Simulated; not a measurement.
Minus the highest occupied eigenvalue as an estimate of the ionisation energy, U40+ to U59+. The LB94 potential has the -1/r tail that LDA and GGA lack but no energy functional. Calculated with a radial shooting solver on a logarithmic mesh with Libxc functionals: Dirac Kohn-Sham, LB94 model potential, spin-unpolarised, spherical densities, finite nucleus; open shells fill j = l - 1/2 first; Fermi nuclear charge, rms radius 5.8571 fm.

species      configuration   HOMO  -e(HOMO) (eV)  <r> (bohr)  IE, NIST (eV)    kind
U40+         [Kr] 4d10 4f6  4f5/2         1836.2       0.310           1830  theory
U41+         [Kr] 4d10 4f5  4f5/2         1908.8       0.307           1910  theory
U42+         [Kr] 4d10 4f4  4f5/2         1982.3       0.304           1990  theory
U43+         [Kr] 4d10 4f3  4f5/2         2057.0       0.301           2070  theory
U44+         [Kr] 4d10 4f2  4f5/2         2132.6       0.298           2140  theory
U45+         [Kr] 4d10 4f1  4f5/2         2209.4       0.296           2220  theory
U46+             [Kr] 4d10  4d5/2         2573.8       0.322           2578  theory
U47+              [Kr] 4d9  4d5/2         2645.3       0.321           2646  theory
U48+              [Kr] 4d8  4d5/2         2717.4       0.319           2718  theory
U49+              [Kr] 4d7  4d5/2         2790.2       0.317           2794  theory
U50+              [Kr] 4d6  4d5/2         2863.6       0.315           2867  theory
U51+              [Kr] 4d5  4d5/2         2937.6       0.313           2938  theory
U52+              [Kr] 4d4  4d3/2         3072.7       0.304           3073  theory
U53+              [Kr] 4d3  4d3/2         3149.6       0.302           3147  theory
U54+              [Kr] 4d2  4d3/2         3227.1       0.300           3228  theory
U55+              [Kr] 4d1  4d3/2         3305.3       0.298           3301  theory
U56+                  [Kr]  4p3/2         3607.9       0.311           3602  theory
U57+     [Ar] 3d10 4s2 4p5  4p3/2         3683.9       0.310           3675  theory
U58+     [Ar] 3d10 4s2 4p4  4p3/2         3760.4       0.308           3753  theory
U59+     [Ar] 3d10 4s2 4p3  4p3/2         3837.5       0.307           3827  theory

Reference values: NIST Atomic Spectra Database (exp. = measured, semi-emp. = semi-empirical, theory = theoretical value adopted there). Spin polarisation and multiplet splitting are left out.

Beside tabulated values, note that spin-unpolarised runs miss the spin-polarisation part of the exchange energy of open shells.

Time and hardware: 20 timed runs behind this took 0.17 to 0.25 s of wall time each (median 0.21 s), on one thread (processor not recorded).
